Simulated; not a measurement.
Kinetic energies: the exact non-interacting value of the Kohn-Sham orbitals and orbital-free approximations, in hartree. Species: Zr17+ [Ar] 3d5; Og [Rn] 5f14 6d10 7s2 7p6; Re2+ [Xe] 4f14 5d5. All-electron calculation, non-relativistic Kohn-Sham, LDA (Slater exchange, Perdew-Wang correlation), spin-polarised, spherical densities, point nucleus. Program: a radial shooting solver on a logarithmic mesh with Libxc functionals. Every spin shell is full or empty, so the densities are truly spherical. Functionals are evaluated on that one density, not self-consistently.

| functional | Zr17+ | Og | Re2+ |
|---|---|---|---|
| exact | 3391.45 | 46306.8 | 15773.9 |
| Thomas-Fermi | 3188.0 | 44418 | 15025 |
| von Weizsacker | 1600.9 | 14373 | 5707.4 |
| TF + vW/9 | 3365.9 | 46015 | 15659 |
| TF + vW/5 | 3508.2 | 47293 | 16166 |
| LC94 | 3390.8 | 46319 | 15771 |
| APBEK | 3393.1 | 46323 | 15776 |
| revAPBEK | 3400.8 | 46375 | 15798 |
| Perdew 92 | 3366.2 | 46018 | 15660 |
| Thakkar | 3373.5 | 45893 | 15648 |
| Pearson | 3351.0 | 45962 | 15633 |
| LKT | 4150.5 | 52669 | 18340 |
| PG1 | 3994.3 | 51246 | 17774 |
| DePristo-Kress | 3387.4 | 46206 | 15738 |
| Ernzerhof | 3379.9 | 46094 | 15693 |

Timing: 3 timed runs behind this took 0.2 to 0.54 s of wall time each, on one thread (processor not recorded).
